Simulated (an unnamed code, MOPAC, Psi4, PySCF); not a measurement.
System: 2-silyloxyethoxysilane, C2H10O2Si2, net charge 0, singlet state. SMILES: [SiH3]OCCO[SiH3]
Coordinates optimised at B3LYP-D3(BJ)/def2-TZVP (unnamed code):
```
C
H 1 1.0954
H 1 1.0954 2 108.10
O 1 1.4191 2 110.92 3 -121.81
C 1 1.5163 2 109.42 3 119.08
H 5 1.0954 1 109.42 2 -180.00
H 5 1.0954 6 108.10 1 119.08
O 5 1.4191 6 110.92 7 121.81
Si 4 1.6471 1 123.64 2 60.07
Si 8 1.6471 5 123.64 6 -60.07
H 9 1.4757 4 106.33 1 -180.00
H 10 1.4757 8 106.33 5 180.00
H 9 1.4847 11 110.43 4 -120.22
H 10 1.4847 12 110.43 8 120.22
H 9 1.4847 11 110.43 13 -119.55
H 10 1.4847 12 110.43 14 119.55
```

Wanted: vertical ionisation energy to the doublet, in eV. Conventions: valence correlation only; 6-311+G** with 5d, 6d on Na to Ar in the unnamed code; no dispersion term unless named; non-relativistic; UHF or UKS for open shells; six Cartesian d functions in 6-31G* and its kin unless marked 5d; each state is the SCF solution reached for its charge and spin; spin-orbit terms left out. First-principles rows: single points at B3LYP-D3(BJ) geometries (unnamed code). Semi-empirical rows: differences of heats of formation at the shared geometry for vertical values.

```
level               program  vertical ionisation energy to the doublet (eV)
------------------  -------  ----------------------------------------------
PM3                   MOPAC                                            9.50
PM6                   MOPAC                                           10.75
MNDO                  MOPAC                                           10.70
HF/6-31G*           unnamed                                            9.65
HF/6-311+G**        unnamed                                            9.65
PBE/6-31G*          unnamed                                            9.10
PBE/6-311+G**       unnamed                                            9.29
B3LYP/STO-3G        unnamed                                            6.22
B3LYP/3-21G         unnamed                                            9.38
B3LYP/6-31G*        unnamed                                            9.73
M06-2X/6-31G* (5d)    PySCF                                           10.48
wB97X-D/6-31G*         Psi4                                           10.26
MP2/6-31G*          unnamed                                           10.83
MP2/6-311+G**       unnamed                                           11.05
PBE/def2-TZVPD      unnamed                                            9.31
PBE0/def2-TZVPD     unnamed                                            9.99
wB97X-V/def2-TZVPD  unnamed                                           10.62
```

No value to compare with is used here. The 14 habitual levels span 6.22 (B3LYP/STO-3G) to 11.05 eV (MP2/6-311+G**); PBE0/def2-TZVPD gives 9.99.

The levels are drawn from those run, B3LYP/6-31G* more often than the rest, none by its result; left out are runs that failed, that the program found above a lower state of the same kind, or whose <S^2> lies over 0.5 above the pure value.
